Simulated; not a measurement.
Values are calculated unless marked as measured or tabulated.
Species: the francium ion Fr37+. Configuration: [Kr] 4d10 4f4. Code: a radial shooting solver on a logarithmic mesh with Libxc functionals. Model: scalar-relativistic Kohn-Sham, PBE, spin-unpolarised, spherical densities, point nucleus.

Radial electron density D(r) = 4 pi r^2 rho(r):

r (bohr)  D(r) (e/bohr)
0.001054          17.93
0.00134           24.68
0.001717          33.85
0.002183          45.14
0.002775          58.85
0.003528          74.60
0.004485          91.26
0.005701          106.8
0.007247          118.5
0.009213          123.5
0.01181           120.7
0.01501           113.2
0.01908           108.9
0.02426           116.9
0.03083           139.0
0.0392            162.4
0.04983           166.6
0.06335           147.8
0.08118           132.9
0.1032            146.0
0.1312            155.8
0.1668            122.5
0.212             80.62
0.2695            80.22
0.3426            84.28
0.4356            52.30
0.5582            15.56
0.7096            2.175
0.902            0.1204
1.147          0.002169

D(r) has 4 maxima, at r = 0.00951, 0.0460, 0.125, 0.316 bohr, and minima at 0.0189, 0.0812, 0.237 bohr, inside which lie 1.86, 10.94, 29.71 electrons.

Time and hardware: the run behind this needed 0.13 s (wall time) on one thread (processor not recorded).
